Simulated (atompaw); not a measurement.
Before and after: PAW (atompaw) potential for radium (Ra)

* Element: radium (Ra)
* Generator: atompaw 4.2.0.5
* Type: PAW
* Functional: PBE
* Relativity: scalar-relativistic
* Frozen core: [Xe] 4f14 5d10
* Valence charge: 10
* Reference configuration: 6s2 6p6 6d0 7s2 7p0
* Partial waves: 6s (bound); 7s (bound); 6p (bound); 7p (bound, empty); 6d (bound, empty); 6d channel at 0.8 Ry
* Local potential: ultrasoft scheme with l = 3 at -0.5 Ry, radius 2.15 bohr
* Core correction: smooth core density matched at 2.20 bohr
* Augmentation charge: sinc compensation charge, radius 2.55 bohr; PAW radius 3.00 bohr; waves and projectors: bloechl

Change: waves 6s (bound): rc 1.85 bohr; 7s (bound): rc 3.00 bohr; 6p (bound): rc 3.00 bohr; 7p (bound): rc 3.00 bohr; 6d (bound): rc 3.00 bohr; 6d channel at 0.8 Ry: rc 3.00 bohr; augmentation sinc compensation charge, radius 2.55 bohr; PAW radius 3.00 bohr; waves and projectors: custom rrkj gramschmidtortho.

Cutoffs: the cutoffs (Ry, on a coarse ladder) from which the occupation-weighted sum of valence levels, in a spherical-Bessel basis at the reference potential, stays within 10 and 1 mRy of its value at 400 Ry; they do not see the model core or the augmentation charge, which bear on the density cutoff.

**Question.** What does the change do?

**Answer.** The potential gets softer (35 Ry and 45 Ry → 8 Ry and 21 Ry); the bound ghosts move from s to p, s; the range in which the s phases agree widens (upper end 0.5 → at the end of the scan).

| quantity | base | changed |
| --- | --- | --- |
| cutoff, loose | 35 Ry | 8 Ry |
| cutoff, tight | 45 Ry | 21 Ry |
| loose cutoff by channel (10 mRy a level) | s 30 Ry, p 25 Ry | s 6 Ry, p 6 Ry |
| bound ghosts | s | s, p |
| s: phases at 3.02 bohr within 0.05 rad from the reference energy up to (Ry; the scan ends near 5) | 0.5 | to the end of the scan |
| p: phases at 3.02 bohr within 0.05 rad from the reference energy up to (Ry; the scan ends near 5) | 1.0 | 1.1 |
| d: phases at 3.02 bohr within 0.05 rad from the reference energy up to (Ry; the scan ends near 5) | n/a | 3.0 |
| lowest overlap eigenvalue by channel | s 0.10, p 0.28, d 0.01 | s 0.07, p 0.04, d 0.78 |

 A true bound ghost makes a file unfit for plane-wave use even where its test errors are small: the radial tests pick states by their node count and pass the ghost by. The cutoffs see the waves, projectors and local potential, not the compensation charge or the core.

Run times: of two timed runs behind this, the shorter needed 9.2 s of wall time and the longer 9.4 s, on one thread (processor not recorded).
